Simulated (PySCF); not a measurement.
H$_{2}$Al$_{2}$F$_{4}$O$_{2}$, singlet, at a GFN2-xTB geometry (such geometries of metal compounds can be far from the true shape). Base run: DF-CAMB3LYP/6-31G** in PySCF.

Input for PySCF:
```python
from pyscf import gto, scf, dft

mol = gto.Mole()
mol.atom = '''
    Al    1.32132977    0.15155111   -0.00433583
    Al   -1.32132977   -0.15155111    0.00433583
    O    -0.13922534    1.21389574    0.00107476
    H    -0.24817498    2.16381979    0.00191581
    F     2.10252765    0.23987799    1.43125688
    F     2.09292364    0.24132309   -1.44502389
    O     0.13922534   -1.21389574   -0.00107476
    H     0.24817498   -2.16381979   -0.00191581
    F    -2.09292364   -0.24132309    1.44502389
    F    -2.10252765   -0.23987799   -1.43125688
'''
mol.basis = '6-31g**'
mol.verbose = 4
mol.build()

mf = dft.RKS(mol)
mf.xc = 'camb3lyp'
mf = mf.density_fit(auxbasis='def2-universal-jkfit')
mf.kernel()
mf.analyze()
```

The base run was repeated with changes; each row names its change, and settings that it needs were set with it.

| change | ΔE vs base (mEh) | grid points | electrons on the grid |
|---|---|---|---|
| base | 0.000 | 143192 | 79.99999 |
| grids.level = 0 | -39.515 | 11008 | 80.00128 |
| grids.level = 1 | -0.031 | 49208 | 80.00009 |
| grids.level = 2 | 0.010 | 103360 | 79.99994 |
| grids.prune = dft.gen_grid.sg1_prune | -0.048 | 59648 | 80.00031 |
| small_rho_cutoff = 0 | 0.000 | 143192 | 79.99999 |
| grids.becke_scheme = stratmann | -0.008 | 143192 | 80.00000 |
| grids.atom_grid = (99, 590) | -0.011 | 315856 | 79.99999 |
| grids.atom_grid = (150, 974) | -0.011 | 789720 | 80.00000 |
| grids.level = 5 | -0.011 | 394648 | 80.00000 |
| grids.atom_grid = (75, 302) | 0.012 | 142192 | 79.99994 |
